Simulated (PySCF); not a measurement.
# Radial density of Ra (radium, neutral)

M06-2X, [Rn] 7s1 7p1, high-spin 3P determinant (an excited configuration). Computed with PySCF 2.14 in aug-cc-pVQZ-X2C, with the spin-free X2C one-electron Hamiltonian (Gaussian nucleus).

```json
{"r (bohr)": "0.0161", "4πr²ρ (e/bohr)": "111.3", "4πr²(ρα − ρβ)": "0.0007"}
{"r (bohr)": "0.0272", "4πr²ρ (e/bohr)": "130.8", "4πr²(ρα − ρβ)": "0.0029"}
{"r (bohr)": "0.0457", "4πr²ρ (e/bohr)": "170.6", "4πr²(ρα − ρβ)": "0.0031"}
{"r (bohr)": "0.0768", "4πr²ρ (e/bohr)": "133.3", "4πr²(ρα − ρβ)": "0.0006"}
{"r (bohr)": "0.129", "4πr²ρ (e/bohr)": "162.0", "4πr²(ρα − ρβ)": "0.0070"}
{"r (bohr)": "0.217", "4πr²ρ (e/bohr)": "95.76", "4πr²(ρα − ρβ)": "0.0064"}
{"r (bohr)": "0.366", "4πr²ρ (e/bohr)": "104.5", "4πr²(ρα − ρβ)": "0.0019"}
{"r (bohr)": "0.615", "4πr²ρ (e/bohr)": "37.02", "4πr²(ρα − ρβ)": "0.0329"}
{"r (bohr)": "1.03", "4πr²ρ (e/bohr)": "19.65", "4πr²(ρα − ρβ)": "0.0238"}
{"r (bohr)": "1.74", "4πr²ρ (e/bohr)": "7.115", "4πr²(ρα − ρβ)": "0.0631"}
{"r (bohr)": "2.93", "4πr²ρ (e/bohr)": "1.568", "4πr²(ρα − ρβ)": "0.1651"}
{"r (bohr)": "4.92", "4πr²ρ (e/bohr)": "0.4859", "4πr²(ρα − ρβ)": "0.4605"}
{"r (bohr)": "8.28", "4πr²ρ (e/bohr)": "0.1074", "4πr²(ρα − ρβ)": "0.1074"}
{"r (bohr)": "13.9", "4πr²ρ (e/bohr)": "0.003564", "4πr²(ρα − ρβ)": "0.0036"}
{"r (bohr)": "23.4", "4πr²ρ (e/bohr)": "1.730e-05", "4πr²(ρα − ρβ)": "0.0000"}
```

Densities and radii are taken from the X2C orbitals without a picture-change correction, which distorts them close to the nucleus.

Spin-orbit coupling, absent here, splits the open shell strongly.

The PySCF run behind this needed 31 s on one thread of Arm Neoverse N1. The host was shared, so the time is rough. Work shared with other runs, such as the integrals, isn't counted.
